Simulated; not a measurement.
Question: Charge is removed step by step from the 3s down level of the bromine ion Br3+, starting from [Ne] 3s(up 1, down 1) 3p6 3d10 4s2 4p2. Code: a radial shooting solver on a logarithmic mesh with Libxc functionals. Model: non-relativistic Kohn-Sham, PBE, spin-polarised, spherical densities, point nucleus; open shells are filled with parallel spins first. At the starting occupation the eigenvalue is -267.74 eV. Estimate the energy to remove one whole electron from this level, the eigenvalue at the end, and how far E(n) bends from a straight line.

Answer: Delta-SCF 282.16 eV; final eigenvalue -296.83 eV; the deviation from the straight line is -3.637 eV at 0.5 electron removed, the largest on the grid computed. Slater's transition state (half an electron removed) gives 282.10 eV. Integrating minus the eigenvalue over the occupation (Janak's theorem) gives 282.16 eV. The mean slope of the eigenvalue, de/dn, is 29.1 eV per electron.

Cost: 11 timed runs behind this took 0.13 s of wall time each, on one thread (processor not recorded).
